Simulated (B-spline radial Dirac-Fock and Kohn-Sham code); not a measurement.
## How the binding energies of Ac⁶¹⁺ add up

System: Ac⁶¹⁺, [Ar] 3d10; nuclear rms radius 5.6697 fm (A = 227).

These are calculated numbers from a radial B-spline solver; the model is Dirac-Fock energy differences between relaxed states, corrected for Breit and QED terms. The model has no electron correlation. Energies are counted from the vacuum level.

All terms are in eV, carry their sign (relaxation lowers the binding energy) and add up to the binding energy; ⟨r⟩ is the mean radius of the orbital in the initial state.

```tsv
subshell	−ε (Koopmans)	relaxation	Breit	QED	binding energy	⟨r⟩ (bohr)
K (1s)	111326.4	-56.47	-424.73	-227.98	?	0.014
L1 (2s)	23718.7	-20.03	-53.07	-37.27	23608.4	0.059
L2 (2p1/2)	22975.8	-24.70	-87.25	-2.57	22861.3	0.048
L3 (2p3/2)	19701.8	-20.12	-48.21	-4.89	19628.5	0.058
M1 (3s)	8557.8	-3.06	-12.00	-9.27	8533.5	0.151
M2 (3p1/2)	8232.4	-3.81	-19.42	-1.03	8208.1	0.142
M3 (3p3/2)	7439.2	-2.84	-10.44	-1.49	7424.5	0.158
M4 (3d3/2)	6942.1	-4.28	-9.31	0.45	6929.0	0.136
M5 (3d5/2)	6777.1	-3.81	-6.48	0.04	6766.8	0.141
```

Q: Which binding energy belongs in the row of K (1s)?

A: 110617.2 eV, the sum of the terms in that row (to rounding).

For the deepest level, K (1s), the Breit terms make up -0.384 % of the binding energy, QED -0.206 % and orbital relaxation -0.051 %.

Spin-orbit splittings: 2p 3232.8 eV, 3p 783.7 eV, 3d 162.2 eV.

Going to the tabulated ground configuration of the next ion removes an electron from M5 (3d5/2), computed at 6766.8 eV. NIST lists 6767 ± 12 eV as the ionisation energy of this species (theoretical), +0.15 eV from the computed value, within the stated uncertainty.
